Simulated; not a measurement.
Results of a calculation; reference values are marked as such.
Question: The table gives one normalised radial function P(r) = r R(r) of Cf2+ in [Hg] 5f10 6p5.5 7p0.5 (r in bohr). Code: a radial shooting solver on a logarithmic mesh with Libxc functionals. Model: scalar-relativistic Kohn-Sham, PBEsol, spin-polarised, spherical densities, finite nucleus; open shells are filled with parallel spins first (spin-orbit coupling, left out, can overturn this in heavy ions); Fermi nuclear charge, rms radius 5.84 fm (estimated from 0.836 A^(1/3) + 0.57 fm).

| r | P |
|---|---|
| 0.001587 | 0.1064 |
| 0.001863 | 0.1147 |
| 0.002186 | 0.1227 |
| 0.002586 | 0.1305 |
| 0.003034 | 0.1368 |
| 0.003561 | 0.1415 |
| 0.004179 | 0.1438 |
| 0.004904 | 0.1429 |
| 0.005754 | 0.1379 |
| 0.006807 | 0.1271 |
| 0.007988 | 0.1104 |
| 0.009374 | 0.0865 |
| 0.011 | 0.0549 |
| 0.01291 | 0.0157 |
| 0.01515 | -0.0302 |
| 0.01778 | -0.0802 |
| 0.02103 | -0.1327 |
| 0.02468 | -0.1762 |
| 0.02896 | -0.2053 |
| 0.03399 | -0.2110 |
| 0.03988 | -0.1852 |
| 0.0468 | -0.1231 |
| 0.05537 | -0.0216 |
| 0.06497 | 0.0963 |
| 0.07625 | 0.2097 |
| 0.08948 | 0.2850 |
| 0.105 | 0.2878 |
| 0.1232 | 0.1973 |
| 0.1458 | 0.0119 |
| 0.1711 | -0.2006 |
| 0.2007 | -0.3672 |
| 0.2356 | -0.4043 |
| 0.2764 | -0.2671 |
| 0.3244 | 0.0165 |
| 0.3837 | 0.3558 |
| 0.4503 | 0.5663 |
| 0.5285 | 0.5481 |
| 0.6202 | 0.2764 |
| 0.7278 | -0.1641 |
| 0.854 | -0.6195 |
| 1.002 | -0.9443 |
| 1.186 | -1.0630 |
| 1.391 | -0.9763 |
| 1.633 | -0.7664 |
| 1.916 | -0.5200 |
| 2.248 | -0.3043 |
| 2.639 | -0.1520 |
| 3.121 | -0.0609 |
| 3.663 | -0.0209 |
| 4.298 | -0.0058 |
| 5.044 | -0.0012 |
| 5.919 | -0.0002 |
| 6.946 | 0.0000 |
| 8.217 | 0.0000 |
| 9.643 | 0.0000 |
| 11.32 | 0.0000 |
| 13.28 | 0.0000 |

Which n and l does it have? It may be an empty orbital.

Answer: n = 6, l = 0: the number of nodes gives n - l - 1 = 5, the rise at small r (about r^(l+1), flatter next to the nucleus through relativity) gives l, and the extent must fit the shell. The curve is that of 6s down; the table hardly tells the two spins apart. 6s down: eigenvalue -72.111 eV, 5 radial nodes at r = 0.0137, 0.0571, 0.147, 0.322, 0.688 bohr, <r> = 1.30 bohr, 90 % of the charge inside 1.85 bohr.

Cost: the calculation behind this took 0.47 s of wall time on one thread (processor not recorded).
